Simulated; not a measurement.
Species: the bohrium ion Bh4+. Configuration: [Rn] 5f14 6d3 (the NIST ground configuration). All-electron calculation, non-relativistic Kohn-Sham, revTPSS, spin-polarised, spherical densities, point nucleus; open shells are filled with parallel spins first (spin-orbit coupling, left out, can overturn this in heavy ions); meta-GGA in the generalised Kohn-Sham scheme; relativity is left out, which matters for an element this heavy. Program: a radial shooting solver on a logarithmic mesh with Libxc functionals.

Normalised radial functions P(r) = r R(r), r in bohr:

| r | 6p down | 6d up | 6d down |
|---|---|---|---|
| 0.002103 | 0.0054 | 0.0001 | 0.0001 |
| 0.003291 | 0.0124 | 0.0003 | 0.0003 |
| 0.005151 | 0.0275 | 0.0009 | 0.0009 |
| 0.008062 | 0.0573 | 0.0031 | 0.0031 |
| 0.01262 | 0.1082 | 0.0102 | 0.0103 |
| 0.01975 | 0.1723 | 0.0304 | 0.0305 |
| 0.03091 | 0.1971 | 0.0783 | 0.0787 |
| 0.04838 | 0.0767 | 0.1589 | 0.1595 |
| 0.07573 | -0.1912 | 0.2078 | 0.2086 |
| 0.1185 | -0.2239 | 0.0622 | 0.0624 |
| 0.1855 | 0.2443 | -0.2416 | -0.2426 |
| 0.2904 | 0.2286 | -0.1447 | -0.1449 |
| 0.4545 | -0.5062 | 0.3707 | 0.3723 |
| 0.7113 | -0.0328 | 0.1715 | 0.1695 |
| 1.113 | 0.9592 | -0.6314 | -0.6343 |
| 1.743 | 0.7463 | -0.8409 | -0.8335 |
| 2.727 | 0.1750 | -0.3971 | -0.4058 |
| 4.269 | 0.0098 | -0.0635 | -0.0684 |

6p down: eigenvalue -76.748 eV, 4 radial nodes at r = 0.0556, 0.151, 0.333, 0.720 bohr, <r> = 1.40 bohr, 90 % of the charge inside 1.99 bohr. 6d up: eigenvalue -44.918 eV, 3 radial nodes at r = 0.130, 0.330, 0.786 bohr, <r> = 1.77 bohr, 90 % of the charge inside 2.57 bohr. 6d down (empty): eigenvalue -42.544 eV, 3 radial nodes at r = 0.130, 0.330, 0.784 bohr, <r> = 1.78 bohr, 90 % of the charge inside 2.60 bohr.

Cost: the run behind this took 0.35 s of wall time on one thread (processor not recorded).
